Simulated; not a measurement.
Species: the bohrium ion Bh90+. Configuration: [Ne] 3s2 3p5.

Calculated with a radial shooting solver on a logarithmic mesh with Libxc functionals: Dirac Kohn-Sham, LDA (Slater exchange, Perdew-Wang correlation), spin-unpolarised, spherical densities, finite nucleus; open shells fill j = l - 1/2 first; Fermi nuclear charge, rms radius 5.97 fm (estimated from 0.836 A^(1/3) + 0.57 fm).

Energy parts (eV):
total: -826226.43
kinetic: 1215639.44
electron-nucleus: -2098074.69
Hartree: 63898.85
exchange-correlation: -7690.03

Orbitals (lengths in bohr, moments of r in powers of bohr; r(max) is where P^2 peaks; r(90%) holds 90 % of the orbital's charge):
orbital,occ.,eigenvalue (eV),<r>,r(90%),<r^4>,r(max)
1s1/2,2,-178215.8,0.01070,0.0202,8.341e-08,0.005950
2s1/2,2,-42419.61,0.04366,0.0701,9.983e-06,0.03769
2p1/2,2,-41584.85,0.03430,0.0595,5.317e-06,0.02529
2p3/2,4,-33072.55,0.04650,0.0756,0.00001357,0.03629
3s1/2,2,-16670.00,0.1099,0.163,0.0002949,0.1047
3p1/2,2,-16349.83,0.1014,0.154,0.0002338,0.09529
3p3/2,3,-14034.09,0.1202,0.179,0.0004327,0.1147

The highest occupied level is 3p3/2 at -14034.1 eV. The electron density at the nucleus is 2.213e+07 e/bohr^3. Summed over all electrons, <r^2> = 0.1213 bohr^2, which gives a Langevin (diamagnetic) susceptibility term of -0.0961 x 10^-6 cm^3/mol. For comparison, the ionisation energy in NIST's Atomic Spectra Database is 14100 eV (theoretical). In exact Kohn-Sham theory the highest level is minus the ionisation energy, but local and semilocal functionals leave it too shallow, through self-interaction and a potential that decays too fast; potentials with the right tail come closer. The density falls to 0.001 e/bohr^3 at r = 0.39 bohr.

Beside tabulated values, note that spin-unpolarised runs miss the spin-polarisation part of the exchange energy of open shells.

The run behind this took 0.05 s (wall time) on one thread (processor not recorded).
